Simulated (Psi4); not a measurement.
Input for Psi4:
```
memory 2 GB

molecule mol {
-1 1
C    -0.004777   -0.008469    0.427331
C    -0.001740   -0.769514   -0.833853
C     0.020257    0.754235   -0.884483
C    -0.020486   -0.113090    1.733287
H    -0.907818   -1.268940   -1.192104
H     0.897518   -1.294348   -1.172425
H     0.936283    1.226025   -1.251408
H    -1.589256    1.649314   -1.580467
H    -0.011584    0.906790    2.233392
}

set {
  basis 6-31g*
  reference rhf
  stability_analysis check
  scf_type pk
}

energy('scf')
print_variables()
```

The molecule is the anion C4H5⁻ (a methylenecyclopropane that has lost a proton from its =CH2 group), with one ring C–H bond stretched to 1.8 times its length. The energy is thus that of a distorted geometry, in a closed-shell (RHF) state.

**Question.** What does this run give for the nuclear repulsion energy, total energy, number of basis functions?

**Answer.** 
```
Item                              Value
-------------------------  ------------
nuclear repulsion energy     99.1581 Eh
total energy               -154.0685 Eh
number of basis functions            70
```

A gas-phase anion may not be bound at this level; its values then depend on the basis.
